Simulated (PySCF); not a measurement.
**$^{29}$Si chemical shifts**

[PySCF: geometry from GFN2-xTB; σ from GIAO-PBE0/pcSseg-1; equivalent nuclei averaged; single conformer; isolated molecule; relativity neglected]

Shieldings were converted by a linear fit to measured shifts: $^{29}$Si (scatter 8.9 ppm rms, 25.8 ppm with the 6 outliers that the fit left out vs TMS, solution or neat liquid). A few per cent of atoms miss by over 2 rms, more outside the fitted compound classes.

Q: Give the $^{29}$Si shifts of `N#C[C@@H]1CCN[SiH2]/C1=C/F`, `C=C([SiH2]N)C(=O)CC`, `N#C/C([SiH3])=C\[SiH2]F`, `NC(=O)[C@H]1CC[SiH2]C1`, `C=C(n1cccc1)[Si@@H](N)F`.

A: 
| compound | environment | δ (ppm) |
| --- | --- | --- |
| N#C[C@@H]1CCN[SiH2]/C1=C/F | silicon bonded to C, N, 2 H, in a 6-membered ring | -47.0 |
| C=C([SiH2]N)C(=O)CC | silicon bonded to C, N, 2 H | -36.1 |
| [N:1]#[C:2]/[C:3]([SiH3:4])=[CH:5]\[SiH2:6][F:7] | Si6: silicon bonded to C, F, 2 H | -14.0 |
| [N:1]#[C:2]/[C:3]([SiH3:4])=[CH:5]\[SiH2:6][F:7] | Si4: silicon bonded to C, 3 H | -54.9 |
| NC(=O)[C@H]1CC[SiH2]C1 | silicon bonded to 2 C, 2 H, in a 5-membered ring | -36.8 |
| C=C(n1cccc1)[Si@@H](N)F | silicon bonded to C, F, N, H | -26.0 |

Q: Match the shifts -9.7, -31.4, -39.5, -54.8 ppm to `C=C(CNC=O)[SiH2]C`, `CCN[Si@@H]1C=CCO1`, `C=N[SiH2][C@@H](C)CC=O`, `[SiH3]NCCC1=CCO1`.

A: -9.7: CCN[Si@@H]1C=CCO1 (silicon bonded to C, N, O, H, in a 5-membered ring); -31.4: C=N[SiH2][C@@H](C)CC=O (silicon bonded to C, N, 2 H); -39.5: C=C(CNC=O)[SiH2]C (silicon bonded to 2 C, 2 H); -54.8: [SiH3]NCCC1=CCO1 (silicon bonded to N, 3 H).

Run times: 9 timed runs behind this (PBE0/pcSseg-1 NMR shielding; inputs of 13 to 19 atoms) took 24 to 86 s of wall time each (median 65 s), on one thread of various Arm Neoverse processors. The hosts were shared with other jobs, which can slow a run.
